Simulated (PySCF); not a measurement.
Two species compared at the same levels of theory.

First species: C6H10ClFSi.
SMILES: `C#CCC[C@H](Cl)[SiH2]CF`

Second species: C6H10ClFSi.
SMILES: `C=C[C@]1(F)C[Si@@H](CCl)C1`

Levels: PBE0/pcSseg-1 for dipole moment, HOMO energy, LUMO energy and HOMO–LUMO gap; GFN2-xTB for rotational constant A and rotational constant C. Geometries: GFN2-xTB. Each species is one conformer at its optimised geometry, gas phase, non-relativistic unless stated. Electronic properties by PySCF.

The conformers computed, where there is a choice (atom-mapped SMILES and torsion angles):
- `[CH:1]#[C:2][CH2:3][CH2:4][C@H:5]([Cl:6])[SiH2:7][CH2:8][F:9]`: C2–C3–C4–C5 178°, C3–C4–C5–Cl6 -176°, C4–C5–Si7–C8 166°, C5–Si7–C8–F9 168°
- `[CH2:1]=[CH:2][C@:3]1([F:4])[CH2:5][Si@@H:6]([CH2:7][Cl:8])[CH2:9]1`: C1–C2–C3–F4 0°, C5–Si6–C7–Cl8 171°

| property | column X | column Y |
| --- | --- | --- |
| dipole moment | 1.77 D | 1.48 D |
| HOMO energy | -7.99 eV | -7.65 eV |
| LUMO energy | -0.04 eV | -0.09 eV |
| HOMO–LUMO gap | 7.95 eV | 7.56 eV |
| rotational constant A | 1.851 GHz | 3.291 GHz |
| rotational constant C | 0.407 GHz | 0.477 GHz |

Task: Which column belongs to which species?

Result: Column X is the first species and column Y the second. The first has 19 atoms and 86 electrons, the second 19 and 86.

Task: How does each property change from the first species to the second?

Result: dipole moment -0.29 D; HOMO energy +0.34 eV; LUMO energy -0.05 eV; HOMO–LUMO gap -0.39 eV; rotational constant A +1.440 GHz; rotational constant C +0.070 GHz.

On the first: A dipole of 1.77 D is allowed in C1, and pure rotational transitions are dipole-allowed. The dipole equals about 5.9 × 10⁻³⁰ C·m (1 D = 3.33564 × 10⁻³⁰ C·m).

On the second: In atomic units the dipole is 0.58 e·bohr (1 au = 2.5417 D).

Cost: two timed runs behind this (PBE0/pcSseg-1 NMR shielding; inputs of 19 atoms) took 82 s of wall time each, on one thread of Arm Neoverse N1. The hosts were shared with other jobs.
